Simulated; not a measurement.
## What each rung costs, and what it gives

Saddle point of CH7NO2Si, closed shell (CH₇NO₂Si ([CH3][Si]([NH2])([OH])[OH]) → SiNH₃O₂ ([NH][Si]([OH])[OH]) + CH₄; bonds formed: C2–H4; bonds broken: Si1–C2, N3–H4), PBE0-D4/def2-TZVP structure:

Si1  (-0.418, 0.573, 0.154)
C2  (0.962, -1.032, -0.232)
N3  (-0.447, 0.922, -1.418)
H4  (0.508, -0.178, -1.088)
O5  (0.309, 1.472, 1.302)
O6  (-1.588, -0.232, 0.971)
H7  (1.370, -0.846, 0.765)
H8  (0.402, -1.964, -0.242)
H9  (1.845, -1.130, -0.873)
H10  (-0.697, 1.737, -1.950)
H11  (-0.006, 1.335, 2.199)
H12  (-2.240, -0.657, 0.411)
(Å)

Barriers are electronic and count from the start structure reached by relaxing down the imaginary mode.

Basis: as named in each row; cores frozen in the correlated methods. B3LYP uses VWN-RPA correlation. Extrapolation: Hartree–Fock as exp(−7.88 √X), correlation as X^−2.97.

Times are rough, for one single point on 8 threads of a shared host (Intel Xeon Platinum 8259CL).

The estimate by CCSD(T) at an estimated basis limit (MP2 extrapolated from triple and quadruple zeta, plus CCSD(T) − MP2 in triple zeta) is 3.388 eV.

```json
{"method": "HF", "basis": "STO-3G", "time (s)": "under 1", "barrier (eV)": "7.083", "method less estimate": "3.695"}
{"method": "PBE-D4", "basis": "STO-3G", "time (s)": "under 1", "barrier (eV)": "4.739", "method less estimate": "1.351"}
{"method": "SPW92", "basis": "def2-SVP", "time (s)": "under 1", "barrier (eV)": "2.877", "method less estimate": "-0.511"}
{"method": "PBE-D4", "basis": "def2-SVP", "time (s)": "under 1", "barrier (eV)": "3.040", "method less estimate": "-0.349"}
{"method": "B3LYP-D4", "basis": "6-31G", "time (s)": "under 1", "barrier (eV)": "4.068", "method less estimate": "0.680"}
{"method": "PBE0-D4", "basis": "def2-SVP", "time (s)": "under 1", "barrier (eV)": "3.329", "method less estimate": "-0.059"}
{"method": "SPW92", "basis": "def2-TZVPP", "time (s)": "1", "barrier (eV)": "2.837", "method less estimate": "-0.551"}
{"method": "BLYP-D4", "basis": "def2-TZVPP", "time (s)": "1", "barrier (eV)": "3.140", "method less estimate": "-0.248"}
{"method": "PBE-D4", "basis": "def2-TZVPP", "time (s)": "2", "barrier (eV)": "2.997", "method less estimate": "-0.391"}
{"method": "B3LYP-D4", "basis": "def2-TZVPP", "time (s)": "2", "barrier (eV)": "3.337", "method less estimate": "-0.051"}
{"method": "PBE0-D4", "basis": "def2-TZVPP", "time (s)": "2", "barrier (eV)": "3.256", "method less estimate": "-0.132"}
{"method": "BHLYP-D4", "basis": "def2-TZVPP", "time (s)": "2", "barrier (eV)": "3.631", "method less estimate": "0.243"}
{"method": "r2SCAN-D4", "basis": "def2-TZVPP", "time (s)": "2", "barrier (eV)": "3.178", "method less estimate": "-0.210"}
{"method": "wB97M-V", "basis": "def2-SVP", "time (s)": "2", "barrier (eV)": "3.412", "method less estimate": "0.024"}
{"method": "CAM-B3LYP-D4", "basis": "def2-TZVPP", "time (s)": "2", "barrier (eV)": "3.427", "method less estimate": "0.039"}
{"method": "r2SCAN0-D4", "basis": "def2-TZVPP", "time (s)": "3", "barrier (eV)": "3.354", "method less estimate": "-0.035"}
{"method": "CCSD(T)", "basis": "def2-SVP", "time (s)": "3", "barrier (eV)": "3.564", "method less estimate": "0.176"}
{"method": "PBE-QIDH", "basis": "def2-TZVPP", "time (s)": "4", "barrier (eV)": "3.393", "method less estimate": "0.005"}
{"method": "B2PLYP", "basis": "def2-TZVPP", "time (s)": "4", "barrier (eV)": "3.356", "method less estimate": "-0.032"}
{"method": "wB97X-V", "basis": "def2-TZVPP", "time (s)": "4", "barrier (eV)": "3.427", "method less estimate": "0.038"}
{"method": "B97M-V", "basis": "def2-TZVPP", "time (s)": "4", "barrier (eV)": "3.319", "method less estimate": "-0.069"}
{"method": "wB97M-V", "basis": "def2-TZVPP", "time (s)": "5", "barrier (eV)": "3.351", "method less estimate": "-0.037"}
{"method": "RPA on PBE", "basis": "def2-TZVPP", "time (s)": "6", "barrier (eV)": "3.377", "method less estimate": "-0.011"}
{"method": "MP2", "basis": "def2-QZVPP", "time (s)": "14", "barrier (eV)": "3.304", "method less estimate": "-0.084"}
{"method": "CCSD(T)", "basis": "def2-TZVPP", "time (s)": "68", "barrier (eV)": "3.409", "method less estimate": "0.021"}
```

All methods are single points on the PBE0-D4 structures.

No T1 diagnostic of these runs exceeds 0.014.

Labels in which every atom is bracketed show which atoms are joined, not bond orders.
